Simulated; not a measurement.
```xyz
9

N     0.3151   -0.7344   -1.4548
C     0.0097   -0.1440   -0.2807
C     0.7403    0.7089    0.5182
Al   -0.8167    0.6768    1.5309
O    -1.2468   -0.4165    0.1717
H     1.2662   -0.7306   -1.7728
H    -0.2942   -1.4637   -1.7803
H     1.7471    1.0310    0.3084
H    -1.7207    1.0726    2.7593
```

Total charge 0; spin multiplicity 1.

Q: List the r2SCAN/def2-TZVPP orbital energies in eV (the Gaussian-basis code of the program). (An estimate is asked.)

A: the program gave: Occupied: -1516.92, -515.23, -385.92, -275.63, -271.66, -110.43, -70.75, -70.60, -70.50, -27.00, -23.79, -18.42, -15.01, -13.59, -12.16, -10.56, -10.39, -9.31, -7.78, -7.19, -6.90, -4.81. Lowest empty: -1.17, -0.01, 0.35, 1.29, 1.64, 2.60, 3.47, 3.61.
